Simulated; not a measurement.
Reactions of C2H6AlNOSi (`OC1=NC[SiH]1[AlH2]`).

Calculated with an electronic-structure code (gas phase, PBE0-D4/def2-TZVP geometries, no zero-point term in ΔE). CCSD(T)/CBS adds triple-zeta CCSD(T) − MP2 to the extrapolated MP2 energy (def2 sets, frozen cores). This one scheme is used for every species. Double bonds are as drawn, so ΔE can hold a change between cis and trans. DFT in def2-TZVPP. For Se outer-core shells are correlated without core-valence functions, which leaves a few kJ/mol of doubt a bond. Scalar relativity is left out up to krypton. Each species was taken in one conformer, which may not be the lowest. Close contacts that the SMILES don't draw, and that count in the energies: H···Al 2.01 Å in `[AlH2][S][AlH][SiH3]`.

| reaction | CCSD(T)/CBS(def2) (eV) |
| --- | --- |
| `OC1=NC[SiH]1[AlH2]` + `CCCN` → `NCC[CH2][AlH2]` + `OC1=NC[SiH2]1` | 0.22 |
| `OC1=NC[SiH]1[AlH2]` + `[AlH2][SH]` → `[AlH2][S][AlH2]` + `OC1=NC[SiH2]1` | -1.24 |
| `OC1=NC[SiH]1[AlH2]` + `C/C=C/S` → `C/C=C\[S][AlH2]` + `OC1=NC[SiH2]1` | ? |
| `OC1=NC[SiH]1[AlH2]` + `N=C=CO` → `N=C=C[O][AlH2]` + `OC1=NC[SiH2]1` | ? |
| `OC1=NC[SiH]1[AlH2]` + `[SiH3][AlH][SH]` → `[AlH2][S][AlH][SiH3]` + `OC1=NC[SiH2]1` | -1.30 |
| `OC1=NC[SiH]1[AlH2]` + H₂Se → `[AlH2][SeH]` + `OC1=NC[SiH2]1` | -1.29 |

**Question.** Fill in the missing values. (Best estimate.)

**Answer.** The program gave: `OC1=NC[SiH]1[AlH2]` + `C/C=C/S` → `C/C=C\[S][AlH2]` + `OC1=NC[SiH2]1`: -1.16 eV; `OC1=NC[SiH]1[AlH2]` + `N=C=CO` → `N=C=C[O][AlH2]` + `OC1=NC[SiH2]1`: -1.43 eV.

Largest T1 diagnostic: 0.015, for `N=C=C[O][AlH2]`.

Wall-clock times of runs on species here (3 to 15 atoms): PBE0-D4/def2-TZVPP single point (14 runs), 0.56 to 8.5 s each; PBE0-D4/def2-TZVP relaxation (14 runs), 3.7 s to 2.3 min each; PBE0-D4/def2-TZVP vibrational analysis (10 runs), 4.5 s to 4.4 min each; CCSD(T)/def2-TZVPP single point (14 runs), 1.4 s to 18 min each. They ran on 2 to 4 threads of various AMD EPYC, Arm Neoverse and Intel Xeon processors (where recorded). Some hosts were shared, and the program was a development build.
